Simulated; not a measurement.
Charge is removed step by step from the 5d level of neutral mercury, starting from [Hg]. Method: scalar-relativistic Kohn-Sham, r2SCAN, spin-unpolarised, spherical densities, finite nucleus; meta-GGA in the generalised Kohn-Sham scheme; Fermi nuclear charge, rms radius 5.4648 fm; computed with a radial shooting solver on a logarithmic mesh with Libxc functionals. At the starting occupation the eigenvalue is -10.238 eV. Estimate the energy to remove one whole electron from this level, the eigenvalue at the end, and how far E(n) bends from a straight line.

Answer. Delta-SCF 15.943 eV; final eigenvalue -21.919 eV; the deviation from the straight line is -1.461 eV at 0.5 electron removed, the largest on the grid computed. Slater's transition state (half an electron removed) gives 15.879 eV. Integrating minus the eigenvalue over the occupation (Janak's theorem) gives 15.945 eV. In this scalar-relativistic scheme the density is built from large components alone, so the theorem holds only approximately. The mean slope of the eigenvalue, de/dn, is 11.7 eV per electron.

Time and hardware: 5 timed runs behind this needed 0.17 to 0.18 s of wall time each (median 0.18 s), on one thread (processor not recorded).
